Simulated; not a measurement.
Question: Ionisation of the radium ion Ra3+, [Hg] 6p5, to [Hg] 6p4 as the strength of local exchange is varied. Calculated with a radial shooting solver on a logarithmic mesh with Libxc functionals: scalar-relativistic Kohn-Sham, Slater X-alpha exchange (alpha = 2/3 is LDA exchange), no correlation, spin-polarised, spherical densities, finite nucleus; open shells are filled with parallel spins first (spin-orbit coupling, left out, can overturn this in heavy ions); Fermi nuclear charge, rms radius 5.7211 fm.

| alpha | E(Ra3+) (hartree) | exchange (hartree) | IE (eV) | -e of the level emptied (eV) | <r> of it (bohr) |
|---|---|---|---|---|---|
| 0.569 | -24878.2886 | -352.0795 | 40.993 | 35.899 (6p) | 2.032 |
| 0.674 | -24943.8103 | -418.1306 | 42.591 | 37.493 (6p) | 2.002 |
| 0.79 | -25016.3937 | -491.4923 | 44.393 | 39.296 (6p) | 1.970 |
| 0.887 | -25077.2475 | -553.1529 | 45.929 | 40.835 (6p) | 1.945 |
| 1.008 | -25153.3611 | -630.4718 | 47.882 | 42.796 (6p) | 1.914 |
| x | -24939.4369 | -413.7167 | 42.483 | 37.386 (6p) | 2.004 |

Which alpha was used in the last row?

Answer: alpha = 0.667. NIST Atomic Spectra Database: 41 +/- 1.7 eV (theoretical). The Delta-SCF value meets it near alpha = 0.57. Open shells are spherical and high-spin; term and fine-structure splittings are not resolved. Spin-orbit splitting is averaged out at the scalar-relativistic level.

Time and hardware: 12 timed runs behind this took 0.36 to 0.37 s of wall time each (median 0.36 s), on one thread (processor not recorded).
